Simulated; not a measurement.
System: C$_{4}$H$_{4}$N$_{2}$, charge 0, singlet. C4H4N2 (pyrimidine, SMILES n1cnccc1).
B3LYP-D3(BJ)/def2-TZVP minimum from the program:
```xyz
10

C     -1.3467     0.0851     0.0034
C     -0.6939    -1.1388    -0.0198
N      0.6354    -1.2334    -0.0234
C      1.3050    -0.0825    -0.0033
N      0.7857     1.1436     0.0198
C     -0.5450     1.2171     0.0229
H     -2.4257     0.1533     0.0062
H     -1.2483    -2.0713    -0.0360
H      2.3875    -0.1509    -0.0061
H     -0.9774     2.2120     0.0417
```

Total energies in hartree. Radicals and triplets start from unrestricted determinants; spin-orbit coupling is neglected. Cores are frozen in correlated methods. No relativity. For partners of very few electrons the exact lower level stands in for a higher one. The restricted determinant of C4H4N2 (c1cncnc1, singlet) is unstable towards broken spin symmetry in at least one set run.

```tsv
species	HF/cc-pVTZ	CCSD(T)/cc-pVTZ	HF/cc-pVQZ	CCSD(T)/cc-pVQZ	CCSD(T)/cc-pVDZ	CCSDT(Q)/cc-pVDZ
1: C4H4N2 (SMILES c1ncccn1)	-262.77984	-263.86161	-262.79716	-263.93788	-263.60953	-263.61265
2: C (triplet)	-37.69157	-37.78076	-37.69331	-37.78654	-37.76038	-37.76071
3: N (quartet)	-54.40069	-54.51471	-54.40372	-54.52482	-54.47850	-54.47866
4: H (doublet)	-0.49981	-0.49981	-0.49995	-0.49995	-0.49928	-0.49928
```

Question: Work out the enthalpy of formation at 298 K (by atomisation, with harmonic B3LYP-D3(BJ) thermal terms and the atoms' measured values of the G2/97 table; no spin-orbit terms) in kcal/mol: take Hartree-Fock from cc-pVQZ, extrapolate the CCSD(T) correlation energy as X^-3 (X = 3, 4), and add CCSDT(Q) - CCSD(T) in cc-pVDZ. The further terms named in the bracket sum to +1.84197 hartree. 1 hartree = 627.51 kcal/mol.

Answer: 
Species 1: correlation (64·(-1.14072) - 27·(-1.08177))/37 = -1.18374; step -0.00312; E1 = -262.79716 + (-1.18374) + (-0.00312) = -263.98402
Species 2: correlation (64·(-0.09323) - 27·(-0.08919))/37 = -0.09618; step -0.00033; E2 = -37.69331 + (-0.09618) + (-0.00033) = -37.78982
Species 3: correlation (64·(-0.12110) - 27·(-0.11402))/37 = -0.12627; step -0.00016; E3 = -54.40372 + (-0.12627) + (-0.00016) = -54.53015
Species 4: correlation (64·(0.00000) - 27·(0.00000))/37 = 0.00000; step +0.00000; E4 = -0.49995 + (0.00000) + (+0.00000) = -0.49995
+1·E1 -4·E2 -2·E3 -4·E4 +1.84197 = 0.07733 hartree = 48.5 kcal/mol. Measured: 46.8 kcal/mol, 195.7 kJ/mol (CRC Handbook, as tabulated in the package chemicals); atomic spin-orbit terms, which the calculations lack, would raise the computed values. The composite differs from it by +1.8 kcal/mol; core, relativistic and spin-orbit terms are not in it.
